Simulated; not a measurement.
Numerical settings for neutral copernicium, [Rn] 5f14 6d10 7s2. All-electron calculation, scalar-relativistic Kohn-Sham, BLYP, spin-unpolarised, spherical densities, finite nucleus; Fermi nuclear charge, rms radius 6.07 fm (estimated from 0.836 A^(1/3) + 0.57 fm). Program: a radial shooting solver on a logarithmic mesh with Libxc functionals. The defaults (mesh step 0.008 in ln r, mesh end at 40 bohr or more with all orbitals vanishing there, Anderson mixing 0.5 over 9 steps, residual threshold near 1e-9 with the energy settled to 1e-9 hartree or 1e-11 of itself, here a cap of 53 iterations) give E = -46910.729 hartree and 6d at -7.943 eV in 14 iterations. Run on one thread of a shared host, so times are rough (Arm Neoverse V1): 0.2 s of CPU time, 0.2 s wall, 14 iterations on 2440 mesh points. Changes against that run (0 stands for a change within the tolerance of the run):

setting                    iterations  converged  E (mhartree)  e(6d) (meV)  CPU (s)
mesh step in ln r 0.003            15        yes             0            0     0.53
mesh step in ln r 0.12              2         no      diverged            -     0.01
mesh step in ln r 0.03             14        yes       +0.0469            0     0.07
mesh end (bohr) 400                14        yes             0            0      0.2
mesh end (bohr) 5                  14        yes         +72.1    +1.45e+03     0.18
residual threshold 1e-13           28        yes             0            0     0.27
residual threshold 0.001           11        yes             0       -0.113     0.17
mixing 0.01                        32        yes             0            0     0.42
linear mixing, mixing 0.5          31        yes             0            0     0.35
linear mixing, mixing 1            53         no      +3.6e+05    -1.07e+06        2
mixing history 3                   17        yes             0            0     0.22
iteration cap 3                     3         no     -1.19e+03         -750     0.06

Settings that end as converged yet miss the energy by more than 1 mhartree: mesh end (bohr) 5 (+0.0721 hartree). A mesh that ends early acts as a hard wall.
